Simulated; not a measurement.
Z-matrix (Å, degrees):
```
C
C 1 1.3817
C 1 1.3824 2 125.34
N 3 1.3711 1 129.75 2 179.97
H 4 1.0187 3 114.49 1 -116.17
H 4 1.0187 5 109.35 3 129.96
H 2 1.0913 1 121.02 3 179.94
H 2 1.0928 7 118.12 1 179.99
H 1 1.1021 2 118.44 7 0.02
```
Charge 0, spin multiplicity 3.

Calculation: frozen-core CCSD(T)/cc-pVTZ // PBE0-D4/def2-SVP.

The HF energy is -170.92799 Ha and the MP2 correlation energy is -0.62738 Ha.

Problem. Estimate the CCSD correlation energy, the (T) correction, the total energy and the T1 diagnostic.

Solution. 
* **CCSD correlation energy**: -0.67433 Ha
* **(T) correction**: -0.02928 Ha
* **CCSD(T) total energy**: -171.63161 Ha
* **T1 diagnostic**: 0.029
